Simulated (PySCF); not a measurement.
C6H14N (doublet state).
Z-matrix (Å and degrees, GFN2-xTB geometry), rows numbered from 1:
```
C 
C   1  1.4758
C   2  1.5291  1  110.93
C   2  1.5484  1  110.29  3   123.83
C   4  1.5236  2  113.14  1   -61.88
C   2  1.5582  1  108.98  3  -119.37
N   6  1.4513  2  110.09  1    60.76
H   1  1.0717  2  121.35  3     7.13
H   1  1.0743  2  120.02  3  -175.19
H   3  1.0873  2  110.50  1   171.03
H   3  1.0862  2  109.12  1   -69.75
H   3  1.0863  2  110.81  1    50.27
H   4  1.0924  2  108.39  1    59.00
H   4  1.0922  2  108.85  1   176.00
H   5  1.0880  4  110.15  2    53.64
H   5  1.0864  4  111.12  2   -66.75
H   5  1.0879  4  110.05  2   173.45
H   6  1.1030  2  108.32  1   -63.55
H   6  1.0934  2  109.23  1   178.89
H   7  1.0158  6  109.40  2   -61.17
H   7  1.0138  6  110.52  2   179.54
```

The hyperfine couplings belong to this conformer and change with its torsions.

As a line formula: `[CH2][C@@](C)(CC)CN` [radical].

Computed with UKS B3LYP, pcH-1 on C H N, non-relativistic, mean-field spin-orbit, GIAO in PySCF 2.14.0. One conformer (not necessarily the lowest) at the GFN2-xTB geometry, without solvent, vibrations or thermal averaging. The geometry wasn't refined by DFT: couplings that depend on bond lengths, twists or pyramidal angles can differ widely from those at the functional's own minimum. Stability of the SCF solution: not tested.

Q: What is the g tensor, term by term?

A: 
```csv
Δg (ppm),1,2,3
relativistic mass correction,-144,-144,-144
gauge correction,12,42,20
orbital Zeeman/spin–orbit,-12,510,880
total,-143,409,757
```

So g = 2.00218, 2.00273, 2.00308 and g_iso = 2.00266; the tensor is rhombic: the two nearest values differ by 39 % of g3 − g1. Axes: g2 points within 15° of the C1–C2 bond.

Q: How much does each term add to the isotropic shift?

A: The orbital-Zeeman/spin–orbit term 460, the mass correction -144 and the gauge correction 25 ppm, for a total of 341 ppm. The orbital-Zeeman/spin–orbit term is the largest in size. The mass correction is the same along every axis, so the anisotropy comes from the other two: their spans along these axes are 30 (gauge) and 892 ppm (orbital Zeeman/spin–orbit).

Q: What are the electron Larmor frequencies g μB B/h along the three axes at 340 mT?

A: 9.5278, 9.5304, 9.5321 GHz for g1, g2 and g3, a range of 4.3 MHz.

Q: In a frozen sample, at which fields do the three g values resonate at 9.5, 34, 94 and 263 GHz (hyperfine left aside), and which band first spreads them over more than twice a line width of 0.5 mT?

A: 
```
band    GHz  B(g3) mT  B(g2) mT  B(g1) mT  spread mT
   X    9.5    338.86    338.91    339.01       0.15
   Q   34.0   1212.75   1212.96   1213.29       0.55
   W   94.0   3352.89   3353.47   3354.39       1.51
   J  263.0   9380.95   9382.58   9385.17       4.22
```

The spread grows in proportion to the frequency. W band is the first where it exceeds 1.0 mT.

The Mulliken spin populations are largest on C1 (+1.07) and C2 (-0.08). C1 is the only atom above +0.15. The angles at C1 add up to 360.0°, so it is planar; its axial dipolar tensor and the negative couplings of its protons fit spin in a p orbital normal to that plane.

The HOMO–LUMO gaps are 6.79 eV among the α and 4.66 eV among the β orbitals.

The run took 83 s wall (with the writing of density and orbital grids) on one thread, Intel Xeon at 2.60 GHz (x86_64), shared host, and the process peaked at 1.0 GiB of memory.
